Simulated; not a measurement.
Saddle point of C7H9F3O2, closed shell (C₇H₉F₃O₂ (C=CC(C)(C)OC(=O)C(F)(F)F) → C₂HF₃O₂ (O=C(O)C(F)(F)F) + C₅H₈ (C=CC(=C)C); bonds formed: O1–H13; bonds broken: O7–C8, C12–H13), PBE0-D4/def2-TZVP structure:

O1  (0.427, 2.054, -1.057)
C2  (-0.524, 1.797, -0.287)
C3  (-1.190, 3.016, 0.404)
F4  (-1.093, 4.124, -0.324)
F5  (-0.578, 3.244, 1.579)
F6  (-2.479, 2.799, 0.657)
O7  (-0.956, 0.680, 0.034)
C8  (0.654, -0.963, -0.116)
C9  (0.638, -1.065, 1.361)
C10  (-0.250, -1.752, -0.924)
C11  (-1.059, -2.691, -0.435)
C12  (1.713, -0.277, -0.763)
H13  (1.196, 0.795, -0.981)
H14  (1.132, -0.203, 1.808)
H15  (1.214, -1.956, 1.640)
H16  (-0.369, -1.150, 1.762)
H17  (-0.208, -1.573, -1.993)
H18  (-1.680, -3.288, -1.092)
H19  (-1.123, -2.902, 0.625)
H20  (1.960, -0.637, -1.760)
H21  (2.575, -0.052, -0.139)
(Å)

Energies are electronic, without zero-point energy. Barriers and step energies count from the start structure reached by relaxing down the imaginary mode; all methods use the PBE0-D4 structures, on which another method's saddle can fall below an end. Computed with an electronic-structure code (basis: def2-TZVPP, with def2-QZVPP for the basis limit); correlated methods freeze the cores. B3LYP uses VWN-RPA correlation. Extrapolation: Hartree–Fock as exp(−7.88 √X), correlation as X^−2.97.

```csv
method,barrier (kJ/mol),step energy (kJ/mol)
SPW92,121.1,45.8
PBE-D4,112.3,18.6
BLYP-D4,102.5,6.4
r2SCAN-D4,?,27.0
B97M-V,135.0,25.7
PBE0-D4,?,29.9
B3LYP-D4,132.1,16.0
r2SCAN0-D4,153.6,33.8
BHLYP-D4,165.4,28.0
CAM-B3LYP-D4,154.8,30.3
wB97X-V,171.0,43.4
wB97M-V,163.7,33.6
B2PLYP,146.3,18.7
PBE-QIDH,172.1,38.5
RPA on PBE,?,35.9
HF,192.5,18.9
MP2,178.1,32.0
CCSD,186.2,32.1
CCSD(T),173.7,31.2
```

(1) Fill in the withheld barriers. (To be estimated.)

No T1 diagnostic of these runs exceeds 0.019. The restricted Hartree–Fock reference is unstable towards an unrestricted one at one or more of these structures.

## Answers

(1) By the calculation: r2SCAN-D4 125.9; RPA on PBE 169.5; PBE0-D4 147.8 kJ/mol. Each is the energy of the saddle less that of the start structure, by the same method.

For comparison, the barrier by CCSD(T) at an estimated basis limit (MP2 extrapolated from triple and quadruple zeta, plus CCSD(T) − MP2 in triple zeta) is 169.0 kJ/mol.

For scale, one of the runs: CCSD(T)/def2-TZVPP, 498 basis functions (an equivalent command: `dft run in.yaml --threads 11 --backend cuda`). The run took 51 s on 11 CPU threads and one NVIDIA H100 (shared host), with 3.8 GiB of host memory at its peak.
